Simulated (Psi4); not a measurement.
Psi4 input (wB97X-D/6-311+G**):

```
memory 1500 MB

molecule {
-1 1
C     1.54950300    0.03541400   -0.03666900
C     0.07274300    0.11773600    0.06451600
C    -0.96170200    0.80437000    0.49431800
C    -1.13702000   -0.61306400   -0.30811000
H     1.94832700   -0.87013100    0.44491600
H     1.89228500    0.00110100   -1.08181000
H     2.02253800    0.90412700    0.44170100
H    -1.47315800   -1.50156500    0.24513700
H    -1.53113500   -0.60026800   -1.33427500
symmetry c1
no_reorient
no_com
}

set {
  basis 6-311+G**
  reference rks
  scf_type df
  df_basis_scf def2-universal-jkfit
  dft_radial_points 99
  dft_spherical_points 590
  e_convergence 1e-8
  d_convergence 1e-7
  maxiter 150
}

e = energy('wb97x-d')
print_out(f'\nFINAL {e:.10f} DIPOLE {variable("CURRENT DIPOLE")[0]:.6f} {variable("CURRENT DIPOLE")[1]:.6f} {variable("CURRENT DIPOLE")[2]:.6f}\n')
```

Output:

```
   => Loading Basis Set <=

    Name: 6-311+G**
    Role: ORBITAL
    Keyword: BASIS
    atoms 1-4 entry C          line   129 file 6-311pgss.gbs
    atoms 5-9 entry H          line    42 file 6-311pgss.gbs

   => WB97X-D: Empirical Dispersion <=

    Chai and Head-Gordon Dispersion Correction
    Chai, J.-D.; Head-Gordon, M. (2010), J. Chem. Phys., 132: 6615-6620

        s6 =       1.000000

         ---------------------------------------------------------
                                   SCF
               by Justin Turney, Rob Parrish, Andy Simmonett
                          and Daniel G. A. Smith
                              RKS Reference
         ---------------------------------------------------------

  ==> Geometry <==

    Molecular point group: c1
    Full point group: C1

    Geometry (in Angstrom), charge = -1, multiplicity = 1:

       Center              X                  Y                   Z               Mass
    ------------   -----------------  -----------------  -----------------  -----------------
         C            1.549503000000     0.035414000000    -0.036669000000    12.000000000000
         C            0.072743000000     0.117736000000     0.064516000000    12.000000000000
         C           -0.961702000000     0.804370000000     0.494318000000    12.000000000000
         C           -1.137020000000    -0.613064000000    -0.308110000000    12.000000000000
         H            1.948327000000    -0.870131000000     0.444916000000     1.007825032230
         H            1.892285000000     0.001101000000    -1.081810000000     1.007825032230
         H            2.022538000000     0.904127000000     0.441701000000     1.007825032230
         H           -1.473158000000    -1.501565000000     0.245137000000     1.007825032230
         H           -1.531135000000    -0.600268000000    -1.334275000000     1.007825032230

  Running in c1 symmetry.

  Rotational constants: A =      0.70047  B =      0.22477  C =      0.18202 [cm^-1]
  Rotational constants: A =  20999.57196  B =   6738.32233  C =   5456.86403 [MHz]
  Nuclear repulsion =  100.064088788285176

  Charge       = -1
  Multiplicity = 1
  Electrons    = 30
  Nalpha       = 15
  Nbeta        = 15

  ==> Algorithm <==

  SCF Algorithm Type is DF.
  DIIS enabled.
  MOM disabled.
  Fractional occupation disabled.
  Guess Type is SAD.
  Energy threshold   = 1.00e-08
  Density threshold  = 1.00e-07
  Integral threshold = 1.00e-12

  ==> Primary Basis <==

  Basis Set: 6-311+G**
    Blend: 6-311+G**
    Number of shells: 60
    Number of basis functions: 118
    Number of Cartesian functions: 122
    Spherical Harmonics?: true
    Max angular momentum: 2

  ==> DFT Potential <==

   => LibXC <=

    Version 7.1.2
    S. Lehtola, C. Steigemann, M. J. T. Oliveira, and M. A. L. Marques,  SoftwareX 7, 1–5 (2018) (10.1016/j.softx.2017.11.002)

   => Composite Functional: WB97X-D <=

    wB97X-D Hyb-GGA Exchange-Correlation Functional

    J.-D. Chai and M. Head-Gordon,  Phys. Chem. Chem. Phys. 10, 6615–6620 (2008) (10.1039/B810189B)

    Deriv               =              1
    GGA                 =           TRUE
    Meta                =          FALSE

    Exchange Hybrid     =           TRUE
    MP2 Hybrid          =          FALSE

   => Exchange-Correlation Functionals <=

    1.0000   wB97X-D range-separated functional

   => Exact (HF) Exchange <=

    0.7780            HF,LR [omega = 0.2000]
    0.2220               HF

   => LibXC Density Thresholds  <==

    XC_HYB_GGA_XC_WB97X_D:  1.00E-14

   => Molecular Quadrature <=

    Radial Scheme          =       TREUTLER
    Pruning Scheme         =           NONE
    Nuclear Scheme         =       TREUTLER

    Blocking Scheme        =         OCTREE
    BS radius alpha        =              1
    Pruning alpha          =              1
    Radial Points          =             99
    Spherical Points       =            590
    Total Points           =         501912
    Total Blocks           =           3558
    Max Points             =            256
    Max Functions          =            118
    Weights Tolerance      =       1.00E-15

   => Loading Basis Set <=

    Name: DEF2-UNIVERSAL-JKFIT
    Role: JKFIT
    Keyword: DF_BASIS_SCF
    atoms 1-4 entry C          line   198 file def2-universal-jkfit.gbs
    atoms 5-9 entry H          line    18 file def2-universal-jkfit.gbs

  ==> Integral Setup <==

  SCF_SUBTYPE=INCORE selected. In-core MEM_DF algorithm will be used.
  Using in-core AOs.

  ==> MemDFJK: Density-Fitted J/K Matrices <==

    J tasked:                   Yes
    K tasked:                   Yes
    wK tasked:                  Yes
    Omega:                2.000E-01
    Algorithm:                 Core
    Schwarz Cutoff:           1E-12
    Mask sparsity (%):       0.3447
    Fitting Condition:        1E-10

   => Auxiliary Basis Set <=

  Basis Set: DEF2-UNIVERSAL-JKFIT
    Blend: DEF2-UNIVERSAL-JKFIT
    Number of shells: 130
    Number of basis functions: 390
    Number of Cartesian functions: 456
    Spherical Harmonics?: true
    Max angular momentum: 4

  Cached 50.0% of DFT collocation blocks in 0.718 [GiB].

  Minimum eigenvalue in the overlap matrix is 2.6645903145E-05.
  Reciprocal condition number of the overlap matrix is 2.8877596227E-06.
    Using symmetric orthogonalization.

  ==> Pre-Iterations <==

  SCF Guess: Superposition of Atomic Densities via on-the-fly atomic UHF (no occupation information).

   -------------------------
    Irrep   Nso     Nmo
   -------------------------
     A        118     118
   -------------------------
    Total     118     118
   -------------------------

  ==> Iterations <==

                           Total Energy        Delta E     RMS |[F,P]|

   @DF-RKS iter SAD:  -154.49450561091112   -1.54495e+02   0.00000e+00
   @DF-RKS iter   1:  -154.88923344841197   -3.94728e-01   6.97222e-03 ADIIS/DIIS
   @DF-RKS iter   2:  -154.91060173292652   -2.13683e-02   6.88840e-03 ADIIS/DIIS
   @DF-RKS iter   3:  -155.29250911576753   -3.81907e-01   6.94012e-04 ADIIS/DIIS
   @DF-RKS iter   4:  -155.29603068495274   -3.52157e-03   3.21207e-04 ADIIS/DIIS
   @DF-RKS iter   5:  -155.29684859596401   -8.17911e-04   8.71035e-05 DIIS
   @DF-RKS iter   6:  -155.29692301502038   -7.44191e-05   5.05052e-05 DIIS
   @DF-RKS iter   7:  -155.29694781662329   -2.48016e-05   7.68086e-06 DIIS
   @DF-RKS iter   8:  -155.29695053112911   -2.71451e-06   4.18426e-06 DIIS
   @DF-RKS iter   9:  -155.29695090255279   -3.71424e-07   1.72180e-06 DIIS
   @DF-RKS iter  10:  -155.29695097114697   -6.85942e-08   3.82620e-07 DIIS
   @DF-RKS iter  11:  -155.29695097827602   -7.12905e-09   9.61387e-08 DIIS
  Energy and wave function converged.

  ==> Post-Iterations <==

   Electrons on quadrature grid:
      Ntotal   =   30.0000000963 ; deviation = 9.630e-08

    Orbital Energies [Eh]
    ---------------------

    Doubly Occupied:

       1A    -10.118353     2A    -10.071710     3A    -10.058955
       4A    -10.039579     5A     -0.727782     6A     -0.638006
       7A     -0.467007     8A     -0.373085     9A     -0.338231
      10A     -0.337220    11A     -0.291148    12A     -0.245527
      13A     -0.142646    14A     -0.091339    15A     -0.066190

    Virtual:

      16A      0.190499    17A      0.212378    18A      0.223316
      19A      0.227614    20A      0.239618    21A      0.245377
      22A      0.262913    23A      0.279415    24A      0.296503
      25A      0.308063    26A      0.322900    27A      0.334312
      28A      0.337119    29A      0.353497    30A      0.370454
      31A      0.381703    32A      0.402949    33A      0.406453
      34A      0.413460    35A      0.435376    36A      0.468643
      37A      0.471559    38A      0.482120    39A      0.523871
      40A      0.566770    41A      0.645961    42A      0.666935
      43A      0.693647    44A      0.714371    45A      0.747086
      46A      0.766299    47A      0.834803    48A      0.840497
      49A      0.857374    50A      0.871289    51A      0.878117
      52A      0.898847    53A      0.913649    54A      0.921236
      55A      0.934600    56A      0.964234    57A      1.000378
      58A      1.040798    59A      1.065784    60A      1.169120
      61A      1.228838    62A      1.247055    63A      1.285921
      64A      1.376890    65A      1.511617    66A      1.602452
      67A      1.655543    68A      1.658705    69A      1.702615
      70A      1.759715    71A      1.772075    72A      1.785541
      73A      1.796221    74A      1.853892    75A      1.872543
      76A      1.897242    77A      1.963525    78A      1.997582
      79A      2.027846    80A      2.081804    81A      2.200705
      82A      2.224392    83A      2.262010    84A      2.264346
      85A      2.311821    86A      2.388260    87A      2.406088
      88A      2.467470    89A      2.527877    90A      2.630638
      91A      2.655323    92A      2.742920    93A      2.778776
      94A      2.792623    95A      2.799074    96A      2.822994
      97A      2.827325    98A      2.854893    99A      2.979265
     100A      3.017583   101A      3.050803   102A      3.118488
     103A      3.164194   104A      3.215040   105A      3.292035
     106A      3.304323   107A      3.590703   108A      3.617698
     109A      3.839960   110A      3.996357   111A      4.053997
     112A      4.055797   113A      4.249286   114A      4.609762
     115A     23.927837   116A     24.223632   117A     24.246045
     118A     24.708106

    Final Occupation by Irrep:
              A
    DOCC [    15 ]
    NA   [    15 ]
    NB   [    15 ]

  @DF-RKS Final Energy:  -155.29695097827602

   => Energetics <=

    Nuclear Repulsion Energy =            100.0640887882851757
    One-Electron Energy =                -411.8038570315979996
    Two-Electron Energy =                 172.5649406196051530
    DFT Exchange-Correlation Energy =     -16.1199456426626888
    Empirical Dispersion Energy =          -0.0021777119056663
    VV10 Nonlocal Energy =                  0.0000000000000000
    Total Energy =                       -155.2969509782760156

Computation Completed

Properties will be evaluated at   0.000000,   0.000000,   0.000000 [a0]

Properties computed using the SCF density matrix

 Multipole Moments:

 ------------------------------------------------------------------------------------
     Multipole            Electronic (a.u.)      Nuclear  (a.u.)        Total (a.u.)
 ------------------------------------------------------------------------------------

 L = 1.  Multiply by 2.5417464519 to convert [e a0] to [Debye]
 Dipole X            :          1.7444997            0.0000019            1.7445016
 Dipole Y            :         -1.0802775           -0.0000000           -1.0802775
 Dipole Z            :         -0.6804981           -0.0000019           -0.6805000
 Magnitude           :                                                    2.1617968

 ------------------------------------------------------------------------------------

FINAL -155.2969509783 DIPOLE 1.744502 -1.080278 -0.680500

*** Psi4 exiting successfully. Buy a developer a beer!
```

The dipole moment of an ion depends on the origin.

The geometry given is a B3LYP-D3(BJ)/def2-TZVP minimum.
